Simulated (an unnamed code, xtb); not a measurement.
Bond length: GFN2-xTB against PBE0 for 6 species with F–Si bonds (Å; each level at its own relaxed geometries; xtb for GFN2-xTB; the unnamed code for the rest; where no basis is named, def2-TZVP; DFT functionals carry a dispersion term only where D3 is named).

```json
[
 {"species": "SiF3(OH), singlet", "quantity": "mean F–Si bond", "GFN2-xTB": "1.577", "PBE": "1.589", "PBE0": "1.570", "GFN2-xTB − PBE0": "+0.007"},
 {"species": "CH4F2Si (SMILES C[SiH](F)F), singlet", "quantity": "mean F–Si bond", "GFN2-xTB": "1.601", "PBE": "1.610", "PBE0": "1.591", "GFN2-xTB − PBE0": "+0.010"},
 {"species": "FH3O2Si2, F[SiH]1O[SiH2]O1 (Cs), singlet", "quantity": "mean F–Si bond", "GFN2-xTB": "1.589", "PBE": "1.598", "PBE0": "1.579", "GFN2-xTB − PBE0": "+0.010"},
 {"species": "CH6F2Si2 (SMILES F[SiH](F)C[SiH3]), singlet", "quantity": "mean F–Si bond", "GFN2-xTB": "1.601", "PBE": "1.609", "PBE0": "1.590", "GFN2-xTB − PBE0": "+0.011"},
 {"species": "SiF2(CH3)2, singlet", "quantity": "mean F–Si bond", "GFN2-xTB": "1.608", "PBE": "1.616", "PBE0": "1.596", "GFN2-xTB − PBE0": "+0.012"},
 {"species": "SiF2Cl2, singlet", "quantity": "mean F–Si bond", "GFN2-xTB": "1.595", "PBE": "1.590", "PBE0": "1.571", "GFN2-xTB − PBE0": "+0.025"}
]
```

Over these rows GFN2-xTB lies above PBE0 in 6 and below it in 0. Mean signed difference +0.012 Å (median +0.010), mean absolute 0.012 Å. Range: +0.007 (SiF3(OH), singlet) to +0.025 (SiF2Cl2, singlet); nearest: SiF3(OH), singlet.

PBE0 is itself an approximate functional, so these are differences between two approximations. How the rows were picked: each rests on the lowest structure that PBE0 found for a species, here main-group singlets alone whose bonds of this kind lie within 0.06 Å of each other, and only if it has the bonds drawn (isomer and cluster sets apart). 21 such values of this class stand on points that pass the checks (modes over 15 cm⁻¹, clear bonding, no singlet with degenerate open orbitals and, where defined, T1 under 0.022 for singlets or 0.03 for open shells and <S²> within 0.1 of the pure value); species with a large T1 in CCSD(T) are not taken. For 6 of them GFN2-xTB reaches like points (same bonds, angles within 12°, torsions within 30°, angle sums at three-coordinate atoms within 8°) that pass too; the other 15 are left out, so the spread may be understated. All of them are shown. Differences are taken before rounding.
